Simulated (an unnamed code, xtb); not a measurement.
Two structures of C4H9BSe

We compare a, a singlet given by its coordinates, with b, `B[C@@H]1C[Se][C@@H]1C`, a singlet. Both are isolated molecules in the gas phase, relaxed with r2SCAN-D4/def2-SVP; the shapes shown needn't be the lowest conformers.

a (Å):

```json
{"atom": "C", "x (Å)": "-1.9988", "y (Å)": "-0.4309", "z (Å)": "-0.8219"}
{"atom": "C", "x (Å)": "-0.9521", "y (Å)": "-0.3391", "z (Å)": "-1.9179"}
{"atom": "C", "x (Å)": "0.4376", "y (Å)": "-0.5130", "z (Å)": "-1.3044"}
{"atom": "C", "x (Å)": "0.5765", "y (Å)": "0.4247", "z (Å)": "-0.1068"}
{"atom": "B", "x (Å)": "-1.9389", "y (Å)": "-1.4910", "z (Å)": "0.3259"}
{"atom": "Se", "x (Å)": "-1.1879", "y (Å)": "0.5129", "z (Å)": "0.7899"}
{"atom": "H", "x (Å)": "-2.9215", "y (Å)": "-1.6252", "z (Å)": "1.0214"}
{"atom": "H", "x (Å)": "-1.0540", "y (Å)": "-2.3143", "z (Å)": "0.3772"}
{"atom": "H", "x (Å)": "-2.9565", "y (Å)": "0.0512", "z (Å)": "-1.0588"}
{"atom": "H", "x (Å)": "-1.1465", "y (Å)": "-1.1288", "z (Å)": "-2.6665"}
{"atom": "H", "x (Å)": "-1.0194", "y (Å)": "0.6290", "z (Å)": "-2.4464"}
{"atom": "H", "x (Å)": "0.5651", "y (Å)": "-1.5532", "z (Å)": "-0.9704"}
{"atom": "H", "x (Å)": "1.2334", "y (Å)": "-0.3062", "z (Å)": "-2.0398"}
{"atom": "H", "x (Å)": "1.3285", "y (Å)": "0.0893", "z (Å)": "0.6220"}
{"atom": "H", "x (Å)": "0.8067", "y (Å)": "1.4585", "z (Å)": "-0.4069"}
```

Close contacts (Å): C1–C2 1.52, C1–B5 1.56, C1–Se6 2.04, C2–C3 1.53, C3–C4 1.53, C4–Se6 1.98, B5–Se6 2.19, C1–H9 1.10, C2–H10 1.11, C2–H11 1.11, C3–H12 1.10, C3–H13 1.10, C4–H14 1.10, C4–H15 1.10, B5–H7 1.21, B5–H8 1.21.

b (Å):

```
atom    x (Å)    y (Å)    z (Å)
   C  -0.2835   0.1525  -1.3295
   C   0.7124  -0.8812  -0.7622
   C   0.5806   1.4413  -1.2388
   C   0.3148   2.3315  -0.0417
   B  -1.7827   0.1277  -0.9286
  Se   2.2527   0.3431  -1.0488
   H  -2.3063  -0.9206  -0.6240
   H  -2.4672   1.1226  -1.0068
   H  -0.4139  -0.0794  -2.4166
   H   0.7860  -1.8314  -1.3100
   H   0.5786  -1.0901   0.3102
   H   0.5979   2.0315  -2.1685
   H  -0.6561   2.8452  -0.1528
   H   1.0933   3.1030   0.0623
   H   0.2941   1.7483   0.8937
```

Quicker runs give these differences E(b) − E(a): GFN2-xTB +0.786 eV; HF/STO-3G +1.325 eV (at GFN2-xTB geometries); r2SCAN-D4/def2-SVP//GFN2-xTB +1.411 eV.

Question: Estimate E(b) − E(a) at the level CCSD(T)/def2-SVP + ΔMP2/def2-TZVPP.

Answer: Calculated at CCSD(T)/def2-SVP + ΔMP2/def2-TZVPP: E(b) − E(a) = +1.292 eV, so structure a lies lower.

Level by level:

```tsv
level	geometry	E(b) − E(a) (eV)	departure from the last row (eV)	job, with rough time for the two
GFN2-xTB	GFN2-xTB	+0.786	−0.506	optimisation
HF/STO-3G	GFN2-xTB	+1.325	+0.033	single point, 1.3 s
r2SCAN-D4/def2-SVP//GFN2-xTB	GFN2-xTB	+1.411	+0.118	single point, 6.6 s
r2SCAN-D4/def2-SVP	r2SCAN-D4/def2-SVP	+1.382	+0.090	optimisation, 59 s
HF/def2-SVP	r2SCAN-D4/def2-SVP	+0.929	−0.364	part of the CCSD(T) run
MP2/def2-SVP	r2SCAN-D4/def2-SVP	+1.329	+0.036	part of the CCSD(T) run
CCSD(T)/def2-SVP	r2SCAN-D4/def2-SVP	+1.254	−0.038	single point
CCSD(T)/def2-SVP + ΔMP2/def2-TZVPP	r2SCAN-D4/def2-SVP	+1.292		single point, 2.2 min
```

The levels shown agree on the order. The largest departure from CCSD(T)/def2-SVP + ΔMP2/def2-TZVPP is that of GFN2-xTB, 0.506 eV. The last row adds to CCSD(T) the change of the MP2 difference between the two basis sets, here +0.038 eV.

With thermal terms from frequencies at re-optimised GFN2-xTB minima (ideal gas, soft modes damped towards free rotors, one conformer each, 298.15 K, 1 atm): the zero-point term adds −0.074 eV; ΔH is +1.249 and ΔG +1.177 eV.

The correlated steps freeze 14 core orbitals; the filled d shell of Se is correlated, in a basis made for valence electrons. Mirror images aren't counted in ΔG. Codes used: unnamed code, xtb 6.7.1; the last row on 2 threads of Intel(R) Xeon(R) Processor @ 2.70GHz on a shared host.
